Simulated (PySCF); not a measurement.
Low-lying terms of Po⁶⁺ (polonium, charge +6)

Ground state [Xe] 4f14 5d10, ¹S. Computed with PySCF 2.14 in x2c-SVPall with two added diffuse shells each of s, p type (9s9p4d2f, 70 functions), with scalar relativity by spin-free X2C-1e. Vertical excitation energies in eV without spin-orbit coupling; excited terms of each kind are numbered among those the solver found. Frozen: [Xe] 4f14.

| term | leading excitation | EOM-EE-CCSD |
| --- | --- | --- |
| 1 3D | 5d → s | 26.132 |
| 1 1D | 5d → s | 27.180 |
| 1 3P° | 5d → p | 42.275 |
| 1 3F° | 5d → p | 42.938 |
| 1 1F° | 5d → p | 43.483 |
| 1 1D° | 5d → p | 44.145 |
| 1 3D° | 5d → p | 44.194 |
| 1 1P° | 5d → p | 44.378 |
| 1 3G | 5d → d | 63.491 |
| 2 3D | 5d → d | 63.761 |

The spin-orbit splitting of the hole, absent here, rivals or exceeds the spacing of these terms, so the LS terms are model states.

The solver can miss terms.
